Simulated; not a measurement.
Valence configurations of Fl I (all share [Rn]). Method: scalar-relativistic Kohn-Sham, r2SCAN, spin-unpolarised, spherical densities, finite nucleus; meta-GGA in the generalised Kohn-Sham scheme; Fermi nuclear charge, rms radius 6.1 fm (estimated from 0.836 A^(1/3) + 0.57 fm); computed with a radial shooting solver on a logarithmic mesh with Libxc functionals. Energies are relative to 5f14 6d10 7s2 7p2; eigenvalues in eV.

5f14 6d10 7s2 7p2: E (eV) 0.000; e(5f) -100.03; e(6d) -17.806; e(7p) -3.190; e(7s) -16.035
5f14 6d10 7s1 7p3: E (eV) 13.105; e(5f) -102.40; e(6d) -19.864; e(7p) -4.117; e(7s) -17.493
5f14 6d9 7s2 7p3: E (eV) 15.751; e(5f) -104.67; e(6d) -21.165; e(7p) -4.279; e(7s) -18.253
5f14 6d10 7p4: E (eV) 26.709; e(5f) -104.63; e(6d) -21.751; e(7p) -4.929
5f14 6d8 7s2 7p4: E (eV) 33.749; e(5f) -109.26; e(6d) -24.385; e(7p) -5.271; e(7s) -20.311
5f14 6d7 7s2 7p5: E (eV) 53.947; e(5f) -113.81; e(6d) -27.490; e(7p) -6.201; e(7s) -22.247
5f13.5 6d10 7s1.5 7p3: E (eV) 56.613; e(5f) -107.03; e(6d) -21.168; e(7p) -4.207; e(7s) -18.046
5f14 6d8 7s0.5 7p5.5: E (eV) 56.766; e(5f) -112.45; e(6d) -26.990; e(7p) -6.380; e(7s) -22.034
5f14 6d8 7p6: E (eV) 64.631; e(5f) -113.47; e(6d) -27.808; e(7p) -6.723
5f13 6d10 7s2 7p3: E (eV) 102.17; e(5f) -111.72; e(6d) -22.503; e(7p) -4.298; e(7s) -18.595

A standard periodic table (an extrapolation for this element) lists [Rn] 5f14 6d10 7s2 7p2 as the ground configuration; this level of theory agrees among the configurations tried. The energies are those of spherical spin-averaged densities, not of single terms.

Time and hardware: 10 timed runs behind this needed 0.18 to 0.19 s of wall time each (median 0.18 s), on one thread (processor not recorded).
